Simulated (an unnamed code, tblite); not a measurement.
Two members of one family (Naphthalocyanine complexes), computed with the unnamed code in the gas phase. HOMO and LUMO are taken over both spins. Binding counts from free atoms in the multiplicity of their measured ground term, without zero-point energy. Names give formal oxidation states. A dash marks a value that wasn't run or was left out as unsound. The structures are stationary points that may keep the symmetry of their start. Remarks come from the PBE and PBE0 runs and from stability tests at other levels; not every state was tested. HOMO above LUMO (over both spins in singlets and doublets, within one spin in higher multiplets; at PBE or PBE0), or a gap under 0.15 eV within one spin, warns that the state may not be the lowest or that an electron is smeared out.

First: MnCl naphthalocyanine (quintet, charge 0, PBE-D4/def2-SVP geometry).

```xyz
82

C     8.148   -3.283    2.236
C     8.523   -2.948    0.906
C     7.603   -2.374    0.043
C     6.266   -2.104    0.464
C     5.316   -1.510   -0.415
C     4.038   -1.267    0.059
C     3.661   -1.602    1.394
C     4.557   -2.187    2.276
C     5.882   -2.446    1.825
C     6.858   -3.037    2.681
C     2.264   -1.211    1.539
N     1.579   -1.380    2.659
C     0.306   -1.039    2.790
N    -0.519   -0.460    1.841
C    -1.774   -0.273    2.395
N    -2.845    0.249    1.819
C    -2.860    0.675    0.565
N    -1.817    0.671   -0.345
C    -2.266    1.204   -1.541
N    -1.580    1.374   -2.660
C    -0.308    1.031   -2.793
N     0.520    0.464   -1.839
C     1.772    0.266   -2.398
N     2.844   -0.253   -1.819
C     2.859   -0.681   -0.566
N     1.819   -0.666    0.347
C     1.756    0.720   -3.783
C     2.733    0.738   -4.764
C     2.400    1.262   -6.046
C     3.360    1.317   -7.101
C     3.029    1.830   -8.344
C     1.714    2.313   -8.595
C     0.754    2.276   -7.596
C     1.055    1.755   -6.302
C     0.076    1.715   -5.269
C     0.437    1.204   -4.033
C    -3.672    1.567   -1.406
C    -4.575    2.126   -2.296
C    -5.905    2.368   -1.851
C    -6.885    2.946   -2.713
C    -8.178    3.181   -2.272
C    -8.554    2.847   -0.941
C    -7.631    2.284   -0.074
C    -6.290    2.027   -0.490
C    -5.335    1.451    0.395
C    -4.048    1.232   -0.071
C    -1.767   -0.758    3.771
C    -2.753   -0.802    4.743
C    -2.425   -1.343    6.018
C    -3.389   -1.413    7.069
C    -3.061   -1.938    8.309
C    -1.748   -2.423    8.558
C    -0.784   -2.373    7.564
C    -1.081   -1.839    6.274
C    -0.095   -1.781    5.248
C    -0.449   -1.243    4.020
H     8.887   -3.738    2.913
H     9.550   -3.147    0.563
H     7.891   -2.113   -0.987
H     5.594   -1.245   -1.446
H     4.253   -2.440    3.302
H     6.565   -3.295    3.712
H     3.746    0.363   -4.558
H     4.377    0.944   -6.904
H     3.784    1.867   -9.144
H     1.462    2.719   -9.586
H    -0.264    2.649   -7.788
H    -0.945    2.086   -5.449
H    -4.270    2.378   -3.323
H    -6.591    3.204   -3.742
H    -8.919    3.628   -2.951
H    -9.583    3.039   -0.601
H    -7.919    2.026    0.957
H    -5.612    1.188    1.427
H    -3.765   -0.423    4.538
H    -4.406   -1.036    6.874
H    -3.818   -1.982    9.106
H    -1.498   -2.837    9.547
H     0.234   -2.747    7.754
H     0.925   -2.152    5.427
Mn    0.079    0.263    0.089
Cl    0.709    2.338    0.788
```

```
              level  HOMO (eV)  LUMO (eV)  gap (eV)  binding per atom (eV)
    PBE-D4/def2-SVP      -4.61      -3.79      0.82                   6.00
   PBE-D4/def2-TZVP      -4.65      -3.85      0.80                   5.89
r2SCAN-D4/def2-TZVP      -4.69      -3.74      0.95                   5.64
   PBE0-D4/def2-SVP      -5.08      -3.25      1.83                   5.82
  PBE0-D4/def2-TZVP      -5.04      -3.27      1.78                   5.71
```

Metal–donor distances: 4 × N 1.99 Å, 1 × Cl 2.28 Å. The relaxed triplet lies at 0.46 eV (PBE-D4/def2-TZVP) to 0.49 eV (revPBE-D4/def2-TZVP) from the quintet. Remarks: spin-contaminated (⟨S²⟩ up to 2.39) (triplet).

Second: FeCl naphthalocyanine (sextet, charge 0, PBE-D4/def2-SVP geometry).

Cartesian coordinates in Å:
```
C 2.760 -6.529 -5.630
C 3.664 -5.555 -6.137
C 3.735 -4.298 -5.556
C 2.907 -3.950 -4.448
C 2.967 -2.657 -3.851
C 2.132 -2.382 -2.780
C 1.223 -3.360 -2.272
C 1.138 -4.625 -2.828
C 1.982 -4.945 -3.931
C 1.941 -6.228 -4.553
C 0.509 -2.720 -1.169
N -0.435 -3.328 -0.458
C -1.173 -2.724 0.467
N -1.151 -1.390 0.823
C -2.114 -1.165 1.787
N -2.437 -0.007 2.351
C -1.821 1.142 2.100
N -0.699 1.336 1.319
C -0.390 2.680 1.301
N 0.609 3.268 0.652
C 1.425 2.638 -0.186
N 1.367 1.315 -0.580
C 2.366 1.077 -1.504
N 2.612 -0.053 -2.157
C 1.940 -1.182 -1.966
N 0.967 -1.428 -1.020
C 3.129 2.307 -1.715
C 4.203 2.607 -2.536
C 4.718 3.936 -2.530
C 5.826 4.311 -3.348
C 6.317 5.608 -3.339
C 5.721 6.595 -2.507
C 4.643 6.268 -1.697
C 4.108 4.945 -1.679
C 2.999 4.602 -0.852
C 2.530 3.299 -0.878
C -1.358 3.409 2.119
C -1.498 4.752 2.424
C -2.578 5.152 3.265
C -2.782 6.520 3.615
C -3.836 6.902 4.429
C -4.741 5.928 4.934
C -4.574 4.589 4.617
C -3.502 4.156 3.782
C -3.327 2.783 3.446
C -2.268 2.429 2.627
C -2.795 -2.424 2.089
C -3.830 -2.737 2.954
C -4.296 -4.084 3.002
C -5.357 -4.475 3.872
C -5.804 -5.787 3.910
C -5.208 -6.774 3.078
C -4.175 -6.431 2.220
C -3.686 -5.092 2.150
C -2.626 -4.731 1.268
C -2.197 -3.414 1.251
H 2.714 -7.524 -6.097
H 4.311 -5.804 -6.992
H 4.435 -3.542 -5.946
H 3.662 -1.894 -4.233
H 0.431 -5.369 -2.428
H 1.239 -6.980 -4.160
H 4.652 1.836 -3.179
H 6.285 3.546 -3.993
H 7.171 5.879 -3.978
H 6.119 7.621 -2.507
H 4.180 7.030 -1.051
H 2.526 5.357 -0.206
H -0.792 5.496 2.027
H -2.079 7.273 3.222
H -3.977 7.963 4.687
H -5.575 6.243 5.580
H -5.273 3.833 5.008
H -4.020 2.018 3.829
H -4.287 -1.963 3.588
H -5.817 -3.710 4.516
H -6.625 -6.070 4.588
H -5.572 -7.812 3.116
H -3.711 -7.192 1.574
H -2.161 -5.482 0.613
Fe 0.481 -0.167 0.541
Cl 1.903 -0.666 2.137
```

Problem. Estimate how these quantities change from the first to the second (second minus first).

Solution. 
| level | Δ HOMO (eV) | Δ LUMO (eV) | Δ gap (eV) | Δ binding per atom (eV) |
| --- | --- | --- | --- | --- |
| PBE-D4/def2-SVP | 0.02 | -0.62 | -0.63 | 0.00 |
| PBE-D4/def2-TZVP | 0.03 | -0.60 | -0.62 | – |
| r2SCAN-D4/def2-TZVP | 0.03 | -0.60 | -0.63 | – |
| PBE0-D4/def2-SVP | 0.05 | -0.15 | -0.20 | 0.00 |
| PBE0-D4/def2-TZVP | 0.04 | -0.13 | -0.18 | 0.00 |

Metal–donor distances: 4 × N 2.06 Å, 1 × Cl 2.20 Å. The relaxed doublet lies at -0.31 eV (PBE-D4/def2-TZVP) from the sextet. The relaxed quartet lies at -0.55 eV (PBE-D4/def2-TZVP) to -0.03 eV (PBE0-D4/def2-TZVP) from the sextet, nearly a tie at some levels. Remarks: quartet lower at PBE, spin states tie at PBE0, quartet lowest at PBE0, gap within one spin near zero at PBE or PBE0 (doublet), spin-contaminated (⟨S²⟩ up to 1.33) (doublet).

Run times (inputs of 82 atoms), on AMD EPYC 7R13, for example: PBE-D4/def2-SVP single point in the unnamed code (2 runs), 12 to 16 s each on one NVIDIA H100 GPU, with 11 threads; PBE0-D4/def2-SVP single point in the unnamed code (2 runs), 23 to 25 s each on one NVIDIA H100 GPU, with 11 threads; revPBE-D4/def2-TZVP single point in the unnamed code (2 runs), 22 to 30 s each on one NVIDIA H100 GPU, with 11 threads; r2SCAN-D4/def2-TZVP single point in the unnamed code (4 runs), 22 to 46 s each on one NVIDIA H100 GPU, with 11 threads; PBE0-D4/def2-TZVP single point in the unnamed code (5 runs), 38 to 75 s each on one NVIDIA H100 GPU, with 11 threads; PBE-D4/def2-SVP relaxation in the unnamed code (2 runs), 32 to 99 s each on one NVIDIA H100 GPU, with 11 threads. Each time covers all that its run computed. The hosts were shared with other jobs. The unnamed code was a development build.
